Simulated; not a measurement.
Results of a calculation; reference values are marked as such.
Th, 90 electrons, occupied as [Rn] 6d2 7s2 (the NIST ground configuration). Level of theory: scalar-relativistic Kohn-Sham, BLYP, spin-polarised, spherical densities, point nucleus; open shells are filled with parallel spins first (spin-orbit coupling, left out, can overturn this in heavy ions) (a radial shooting solver on a logarithmic mesh with Libxc functionals).

Radial electron density D(r) = 4 pi r^2 rho(r):

```
   r/bohr * D(r) (the largest magnitude, 175, reaches the edge; | marks zero)
 0.002013 |              *
 0.002362 |                 *
 0.002772 |                    *
 0.003253 |                       *
 0.003817 |                           *
  0.00448 |                              *
 0.005257 |                                  *
 0.006169 |                                     *
 0.007239 |                                       *
 0.008496 |                                       *
  0.00997 |                                       *
   0.0117 |                                      *
  0.01373 |                                    *
  0.01611 |                                   *
  0.01891 |                                   *
  0.02219 |                                     *
  0.02604 |                                         *
  0.03056 |                                              *
  0.03586 |                                                   *
  0.04208 |                                                      *
  0.04938 |                                                     *
  0.05795 |                                                 *
    0.068 |                                            *
   0.0798 |                                           *
   0.0944 |                                              *
   0.1108 |                                                   *
     0.13 |                                                   *
   0.1526 |                                             *
    0.179 |                                    *
   0.2101 |                               *
   0.2465 |                                 *
   0.2893 |                                    *
   0.3395 |                                   *
   0.3984 |                           *
   0.4676 |                  *
   0.5487 |             *
   0.6439 |           *
   0.7556 |          *
   0.8867 |       *
    1.041 |     *
    1.221 |   *
    1.433 |  *
    1.682 | *
    1.973 | *
    2.316 |*
    2.718 |*
    3.189 |*
    3.743 *
    4.392 *
    5.154 *
    6.048 *
    7.098 *
    8.329 *
    9.775 *
    11.47 *
    13.46 *
```

D(r) has 4 maxima, at r = 0.00891, 0.0438, 0.122, 0.304 bohr, and minima at 0.0179, 0.0773, 0.215 bohr, inside which lie 1.85, 10.88, 30.00 electrons.

Timing: the calculation behind this took 0.35 s of wall time on one thread (processor not recorded).
